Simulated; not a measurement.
The numbers below are computed, except where a source is named.
C2+, configuration [He] 2s2. Level of theory: non-relativistic Kohn-Sham, LDA (Slater exchange, VWN5 correlation), spin-polarised, spherical densities, point nucleus (a radial shooting solver on a logarithmic mesh with Libxc functionals).

Unscreened Slater integrals over Kohn-Sham orbitals (eV). They are taken over the spin-up orbitals. Empty in this configuration: 2p.

F0(2s,2s): 18.008
F0(2s,1s): 25.288
G0(2s,1s): 2.0607
F0(2s,2p): 18.341
G1(2s,2p): 11.218
F0(1s,1s): 94.333
F0(1s,2p): 26.259
G1(1s,2p): 3.2138
F0(2p,2p): 18.876
F2(2p,2p): 8.8431

The calculation behind this took 0.05 s (wall time) on one thread (processor not recorded).
